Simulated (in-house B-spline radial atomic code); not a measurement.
Ionisation energies with and without relativity, with size and susceptibility from the Dirac run. Dirac energy differences include first-order Breit, QED and recoil terms. NIST's values go from ground level to ground level; the uncertainty of those that are theory runs from under 0.1 % in few-electron ions to several per cent in heavy many-electron ones. Computed with a B-spline radial code for spherical atoms: non-relativistic Hartree-Fock and Dirac-Hartree-Fock, averages of the configuration (point nuclei without relativity, finite nuclei with it).

For ions that NIST doesn't list, the configuration is carried over from the isoelectronic series.

| ion | configuration | configuration after | ionisation non-relativistic (eV) | ionisation Dirac Breit and QED (eV) | tabulated value (eV) | radius at density 0.001 (bohr) | diamagnetic susceptibility (10⁻⁶ cm³/mol) |
| --- | --- | --- | --- | --- | --- | --- | --- |
| Ne3+ | [He] 2s2 2p3 | [He] 2s2 2p2 | 93.30 | 93.29 | 97.19 | 2.155 | -2.8975 |
| Ni3+ | [Ar] 3d7 | [Ar] 3d6 | 55.48 | 55.12 | 54.92 | 2.618 | -10.125 |
| Ga3+ | [Ar] 3d10 | [Ar] 3d9 | 61.42 | 60.94 | 63.241 | 2.511 | -9.7039 |
| Se3+ | [Ar] 3d10 4s2 4p1 | [Ar] 3d10 4s2 | 41.72 | 41.81 | 42.947 | 3.303 | -14.768 |
| Pd3+ | [Kr] 4d7 | [Kr] 4d6 | 48.32 | 47.68 | 46 | 3.096 | -20.679 |
| Cd3+ | [Kr] 4d9 | [Kr] 4d8 | 53.08 | 52.36 | 51 | 2.99 | -20.331 |
| Ba3+ | [Kr] 4d10 5s2 5p5 | [Kr] 4d10 5s2 5p4 | 46.69 | 47.04 | 47 | 3.572 | -30.548 |
| W3+ | [Xe] 4f14 5d3 | [Xe] 4f14 5d2 | ? | ? | ? | ? | ? |
| Pb3+ | [Xe] 4f14 5d10 6s1 | [Xe] 4f14 5d10 | ? | ? | ? | ? | ? |
| Fr3+ | [Xe] 4f14 5d10 6s2 6p4 | [Xe] 4f14 5d10 6s2 6p3 | 40.35 | 41.45 | 39.1 | 3.783 | -39.873 |
| No3+ | [Rn] 5f13 | [Rn] 5f12 | ? | ? | ? | ? | ? |
| Sg3+ | [Rn] 5f14 6d3 | [Rn] 5f14 6d2 | 35.24 | 33.22 | 35.5 | 3.649 | -40.794 |
| Cn3+ | [Rn] 5f14 6d7 7s2 | [Rn] 5f14 6d6 7s2 | 53.24 | 47.65 | - | 3.677 | -45.611 |

Question: Fill in the row of W3+.

Answer: ionisation non-relativistic (eV): 37.14; ionisation Dirac Breit and QED (eV): 36.00; tabulated value (eV): 38.2; radius at density 0.001 (bohr): 3.415; diamagnetic susceptibility (10⁻⁶ cm³/mol): -28.32.

Question: Fill in the row of Pb3+.

Answer: ionisation non-relativistic (eV): 35.88; ionisation Dirac Breit and QED (eV): 40.51; tabulated value (eV): 42.33256; radius at density 0.001 (bohr): 3.402; diamagnetic susceptibility (10⁻⁶ cm³/mol): -31.236.

Question: Fill in the row of No3+.

Answer: ionisation non-relativistic (eV): 52.57; ionisation Dirac Breit and QED (eV): 41.73; tabulated value (eV): 41.5; radius at density 0.001 (bohr): 3.237; diamagnetic susceptibility (10⁻⁶ cm³/mol): -36.98.

Cost: 52 timed runs behind this took 0.02 to 2.4 s of wall time each (median 0.49 s), on one thread (processor not recorded).
